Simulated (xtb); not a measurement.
xtb input (GFN2-xTB):

```bash
xtb mol.xyz --gfn 2 --ohess tight --chrg -1 --uhf 0
```
mol.xyz:
```
10

N     -2.19177828    -0.75519380    -0.64607417
C     -0.84154526    -0.29200547    -0.25085310
C     -0.63613147     1.04985608     0.08265021
S      1.10736833     1.07900764     0.46065927
C      1.37838400    -0.65602977     0.13096913
C      0.20712169    -1.25536241    -0.20599848
H     -2.77704631     0.06381408    -0.66902624
H     -2.59810836    -1.38448210     0.00552755
H      2.34807493    -1.09593803     0.23523318
H      0.16670361    -2.29752285    -0.56168268
```

Output:

```
           -------------------------------------------------
          |                Calculation Setup                |
           -------------------------------------------------

           -------------------------------------------------
          |                 G F N 2 - x T B                 |
           -------------------------------------------------

        Reference                      10.1021/acs.jctc.8b01176
      * Hamiltonian:
        H0-scaling (s, p, d)           1.850000    2.230000    2.230000
        zeta-weighting                 0.500000
      * Dispersion:
        s8                             2.700000
        a1                             0.520000
        a2                             5.000000
        s9                             5.000000
      * Repulsion:
        kExp                           1.500000    1.000000
        rExp                           1.000000
      * Coulomb:
        alpha                          2.000000
        third order                    shell-resolved
        anisotropic                    true
        a3                             3.000000
        a5                             4.000000
        cn-shift                       1.200000
        cn-exp                         4.000000
        max-rad                        5.000000

          ...................................................
          :                      SETUP                      :
          :.................................................:
          :  # basis functions                  34          :
          :  # atomic orbitals                  33          :
          :  # shells                           17          :
          :  # electrons                        32          :
          :  max. iterations                   250          :
          :  Hamiltonian                  GFN2-xTB          :
          :  restarted?                      false          :
          :  GBSA solvation                  false          :
          :  PC potential                    false          :
          :  electronic temp.          300.0000000     K    :
          :  accuracy                    1.0000000          :
          :  -> integral cutoff          0.2500000E+02      :
          :  -> integral neglect         0.1000000E-07      :
          :  -> SCF convergence          0.1000000E-05 Eh   :
          :  -> wf. convergence          0.1000000E-03 e    :
          :  Broyden damping             0.4000000          :
          :  net charge                         -1          :
          :  unpaired electrons                  0          :
          ...................................................

 iter      E             dE          RMSdq      gap      omega  full diag
   1    -16.9699315 -0.169699E+02  0.585E+00    3.12       0.0  T
   2    -16.9815307 -0.115993E-01  0.484E+00    1.90       1.0  T
   3    -17.0528120 -0.712813E-01  0.226E+00    3.26       1.0  T
   4    -17.0686193 -0.158073E-01  0.982E-01    2.92       1.0  T
   5    -17.0697129 -0.109352E-02  0.349E-01    2.99       1.0  T
   6    -17.0702860 -0.573197E-03  0.163E-01    3.04       1.0  T
[...]
     #   Z          #   Z                                           value/Å
     2   6 C        3   6 C                                       1.3819845
     4  16 S        5   6 C                                       1.7356094 (max)
     2   6 C        6   6 C                                       1.4210604
     5   6 C        6   6 C                                       1.3572207
     1   7 N        7   1 H                                       1.0174617 (min)
     1   7 N        8   1 H                                       1.0203587
     5   6 C        9   1 H                                       1.0770271
     6   6 C       10   1 H                                       1.0863298

 * 4 distinct bonds (by element types)

   Z      Z             #   av. dist./Å        max./Å        min./Å
   1 H    6 C           2     1.0816785     1.0863298     1.0770271
   6 C    6 C           3     1.3867552     1.4210604     1.3572207
   1 H    7 N           2     1.0189102     1.0203587     1.0174617
   6 C   16 S           1     1.7356094     1.7356094     1.7356094

           -------------------------------------------------
          |               Frequency Printout                |
           -------------------------------------------------
 projected vibrational frequencies (cm⁻¹)
eigval :       -0.00    -0.00    -0.00    -0.00     0.00     0.00
eigval :      202.01   248.03   333.29   386.62   484.95   543.13
eigval :      647.06   650.60   732.23   795.74   802.02   928.62
eigval :      967.13  1061.06  1088.66  1182.45  1352.11  1385.32
eigval :     1529.26  1553.64  2966.60  3067.31  3276.39  3360.62
 reduced masses (amu)
   1: 11.96   2: 17.78   3: 25.42   4: 19.79   5: 17.38   6: 11.00   7:  1.98   8: 12.63
   9: 12.20  10: 13.93  11: 21.51  12:  9.99  13: 14.78  14:  3.06  15: 13.93  16: 13.81
  17:  4.57  18:  9.80  19:  4.27  20:  1.74  21:  4.55  22:  5.54  23: 10.65  24: 11.26
  25: 10.71  26:  2.93  27:  1.81  28:  1.87  29:  1.67  30:  1.91
 IR intensities (km·mol⁻¹)
   1:  1.09   2: 10.74   3:  7.39   4:  5.05   5: 10.24   6:  2.60   7: 40.60   8:  5.02
   9:  4.94  10:  4.01  11:  0.64  12:  6.96  13:  3.23  14:  2.74  15: 44.74  16:  0.41
  17:  2.89  18: 62.30  19:174.00  20:  2.05  21: 16.14  22: 27.09  23: 35.17  24: 27.17
  25: 41.73  26: 14.91  27:198.10  28:127.76  29:104.04  30: 22.46
 Raman intensities (Ä⁴*amu⁻¹)
   1:  0.00   2:  0.00   3:  0.00   4:  0.00   5:  0.00   6:  0.00   7:  0.00   8:  0.00
   9:  0.00  10:  0.00  11:  0.00  12:  0.00  13:  0.00  14:  0.00  15:  0.00  16:  0.00
  17:  0.00  18:  0.00  19:  0.00  20:  0.00  21:  0.00  22:  0.00  23:  0.00  24:  0.00
  25:  0.00  26:  0.00  27:  0.00  28:  0.00  29:  0.00  30:  0.00
 output can be read by thermo (or use thermo option).
 writing <g98.out> molden fake output.
 recommended (thermochemical) frequency scaling factor: 1.0
           -------------------------------------------------
          |             Thermodynamic Functions             |
           -------------------------------------------------

c1  symmetry found (for desy threshold:  0.10E+00) used in thermo

          ...................................................
          :                      SETUP                      :
          :.................................................:
          :  # frequencies                          24      :
          :  # imaginary freq.                       0      :
Note: The following floating-point exceptions are signalling: IEEE_UNDERFLOW_FLAG IEEE_DENORMAL
normal termination of xtb
          :  linear?                             false      :
          :  only rotor calc.                    false      :
          :  symmetry                               c1      :
          :  rotational number                       1      :
          :  scaling factor                  1.0000000      :
          :  rotor cutoff                   50.0000000 cm⁻¹ :
          :  imag. cutoff                  -20.0000000 cm⁻¹ :
          :.................................................:

    mode    ω/cm⁻¹     T·S(HO)/kcal·mol⁻¹    T·S(FR)/kcal·mol⁻¹   T·S(vib)
   ------------------------------------------------------------------------
       1    202.01    -0.63050 ( 99.63%)    -0.64277 (  0.37%)    -0.63055
       2    248.03    -0.52013 ( 99.84%)    -0.58200 (  0.16%)    -0.52024
   ------------------------------------------------------------------------

   temp. (K)  partition function   enthalpy   heat capacity  entropy
                                   cal/mol     cal/K/mol   cal/K/mol   J/K/mol
 298.15  VIB   4.97                 1817.080     15.143      9.281
         ROT  0.146E+06              888.752      2.981     26.616
         INT  0.727E+06             2705.833     18.124     35.897
         TR   0.941E+27             1481.254      4.968     39.644
         TOT                        4187.0864    23.0921    75.5409   316.0632

       T/K    H(0)-H(T)+PV         H(T)/Eh          T*S/Eh         G(T)/Eh
   ------------------------------------------------------------------------
    298.15    0.667255E-02    0.739806E-01    0.358919E-01    0.380887E-01
   ------------------------------------------------------------------------

         :::::::::::::::::::::::::::::::::::::::::::::::::::::
         ::                  THERMODYNAMIC                  ::
         :::::::::::::::::::::::::::::::::::::::::::::::::::::
         :: total free energy         -16.833681461838 Eh   ::
         ::.................................................::
         :: total energy              -16.871770146712 Eh   ::
         :: zero point energy           0.067308070944 Eh   ::
         :: G(RRHO) w/o ZPVE           -0.029219386070 Eh   ::
         :: G(RRHO) contrib.            0.038088684874 Eh   ::
         :::::::::::::::::::::::::::::::::::::::::::::::::::::

optimized geometry written to: xtbopt.xyz

           -------------------------------------------------
          | TOTAL ENERGY              -16.871770146712 Eh   |
          | TOTAL ENTHALPY            -16.797789528820 Eh   |
          | TOTAL FREE ENERGY         -16.833681461838 Eh   |
          | GRADIENT NORM               0.000213632077 Eh/α |
          | HOMO-LUMO GAP               2.956286260928 eV   |
           -------------------------------------------------

------------------------------------------------------------------------
------------------------------------------------------------------------
 total:
 SCF:
 ANC optimizer:
 analytical hessian:
```
